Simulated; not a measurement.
Results of a calculation; reference values are marked as such.
Cm2+, 94 electrons, occupied as [Rn] 5f8 (the NIST ground configuration).

Code: a radial shooting solver on a logarithmic mesh with Libxc functionals. Model: scalar-relativistic Kohn-Sham, Slater X-alpha with alpha = 0.842, spin-polarised, spherical densities, point nucleus; open shells are filled with parallel spins first (spin-orbit coupling, left out, can overturn this in heavy ions).

Energy parts (eV):
| part | energy |
|---|---|
| total | -852496.83 |
| kinetic | 1024081.10 |
| electron-nucleus | -2174637.54 |
| Hartree | 314791.85 |
| exchange | -16732.25 |

Orbitals (lengths in bohr, moments of r in powers of bohr; <r^-3> diverges for s and p1/2; r(max) is where P^2 peaks):
| orbital | occ. | eigenvalue (eV) | <r^-3> | <1/r> | <r^4> | r(max) |
|---|---|---|---|---|---|---|
| 1s down | 1 | -129196.6 | - | 133.4 | 1.544e-07 | 0.007484 |
| 1s up | 1 | -129196.6 | - | 133.4 | 1.544e-07 | 0.007484 |
| 2s up | 1 | -24613.81 | - | 31.46 | 0.00002066 | 0.04508 |
| 2s down | 1 | -24613.77 | - | 31.46 | 0.00002066 | 0.04508 |
| 2p up | 3 | -20121.94 | 57350 | 25.55 | 0.00001973 | 0.03904 |
| 2p down | 3 | -20121.90 | 57350 | 25.55 | 0.00001973 | 0.03904 |
| 3s up | 1 | -6322.428 | - | 11.55 | 0.0007260 | 0.1279 |
| 3s down | 1 | -6321.531 | - | 11.55 | 0.0007259 | 0.1279 |
| 3p up | 3 | -5088.302 | 14170 | 9.900 | 0.0008968 | 0.1318 |
| 3p down | 3 | -5087.369 | 14180 | 9.901 | 0.0008967 | 0.1318 |
| 3d up | 5 | -4093.747 | 1513 | 9.140 | 0.0006949 | 0.1079 |
| 3d down | 5 | -4092.994 | 1513 | 9.141 | 0.0006947 | 0.1079 |
| 4s up | 1 | -1666.056 | - | 5.057 | 0.01430 | 0.2840 |
| 4s down | 1 | -1665.392 | - | 5.056 | 0.01429 | 0.2840 |
| 4p up | 3 | -1263.167 | 3826 | 4.392 | 0.02030 | 0.3057 |
| 4p down | 3 | -1262.546 | 3825 | 4.391 | 0.02028 | 0.3057 |
| 4d up | 5 | -884.2958 | 375.7 | 3.969 | 0.02506 | 0.3081 |
| 4d down | 5 | -883.6087 | 375.7 | 3.969 | 0.02501 | 0.3081 |
| 4f up | 7 | -491.3578 | 85.87 | 3.634 | 0.02666 | 0.2647 |
| 4f down | 7 | -490.3965 | 85.90 | 3.635 | 0.02653 | 0.2648 |
| 5s up | 1 | -389.9864 | - | 2.316 | 0.2430 | 0.5826 |
| 5s down | 1 | -386.8290 | - | 2.325 | 0.2403 | 0.5816 |
| 5p up | 3 | -262.5925 | 952.7 | 1.981 | 0.4070 | 0.6500 |
| 5p down | 3 | -258.6175 | 963.1 | 1.990 | 0.4017 | 0.6484 |
| 5d up | 5 | -135.7558 | 77.45 | 1.656 | 0.8023 | 0.7286 |
| 5d down | 5 | -131.0669 | 78.48 | 1.665 | 0.7952 | 0.7258 |
| 6s up | 1 | -70.5527 | - | 0.9901 | 5.725 | 1.226 |
| 6s down | 1 | -66.0038 | - | 0.9765 | 6.074 | 1.232 |
| 6p up | 3 | -40.1364 | 152.5 | 0.7777 | 14.28 | 1.476 |
| 6p down | 3 | -36.7221 | 141.2 | 0.7555 | 16.06 | 1.497 |
| 5f up | 7 | -20.9913 | 8.686 | 1.102 | 6.596 | 0.9139 |
| 5f down | 1 | -16.3495 | 8.324 | 1.073 | 9.152 | 0.9120 |

The highest occupied level is 5f down at -16.349 eV. For comparison, the ionisation energy in NIST's Atomic Spectra Database is 20.1 eV (semi-empirical). In exact Kohn-Sham theory the highest level is minus the ionisation energy, but local and semilocal functionals leave it too shallow, through self-interaction and a potential that decays too fast; potentials with the right tail come closer.

Run time: the calculation behind this needed 0.46 s on one thread (processor not recorded).
